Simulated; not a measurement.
Reaction: CH2BrF (bromo(fluoro)methane, SMILES C(F)Br) → F (doublet) + CH2Br (SMILES [CH2]Br, doublet) (the C-F bond breaks)
Each species at its own B3LYP-D3(BJ)/def2-TZVP minimum.

Wanted: bond dissociation energy (electronic), in kcal/mol. UHF or UKS for unpaired electrons; spin-orbit terms are left out. Correlated methods leave the cores frozen (noble-gas shells, and filled d and f shells in the p block). No relativity. CBS(X,Y): correlation extrapolated as X^-3, Hartree-Fock from the larger set (Q,5: extrapolated as (X+1)exp(-9√X)). A bracket is a step between two methods taken in the basis named. The spin-orbit terms left out are small here: the free atom is the light F, and Br stays bonded on both sides.

CCSD(T)/CBS(cc-pVQZ,cc-pV5Z) + [CCSDT(Q) - CCSD(T)]/cc-pVDZ gives 113.4 kcal/mol.

Task: How far off this value is PBE/def2-TZVPD, in which direction, and how far these levels: r2SCAN/def2-TZVPD, CCSD(T)/CBS(cc-pVQZ,cc-pV5Z)?

Result: PBE gives 116.7 kcal/mol, 3.3 kcal/mol above it. Differences of the others: r2SCAN/def2-TZVPD -3.9; CCSD(T)/CBS(cc-pVQZ,cc-pV5Z) -0.1 kcal/mol.
